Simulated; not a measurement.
Results of a calculation; reference values are marked as such.
Question: Coulomb parameter of the 4f shell of the dysprosium ion Dy2+ in the model configuration [Xe] 4f9 6s1, as a second difference U = [E(n + 0.5) + E(n - 0.5) - 2 E(n)] / (0.5)^2 with all orbitals relaxed. "Bare": the charge of the atom changes with n. "Screened": the 6s shell takes up the change at fixed total charge, which measures U(4f,4f) + U(6s,6s) - 2 U(4f,6s). Level of theory: scalar-relativistic Kohn-Sham, BLYP, spin-unpolarised, spherical densities, point nucleus (a radial shooting solver on a logarithmic mesh with Libxc functionals). Estimate both.

Answer: U(bare) = 17.942 eV, U(screened by 6s) = 7.679 eV, against the Slater integral F0(4f,4f) = 31.384 eV with frozen orbitals.

Timing: 5 timed runs behind this took 0.24 to 0.28 s of wall time each (median 0.26 s), on one thread (processor not recorded).
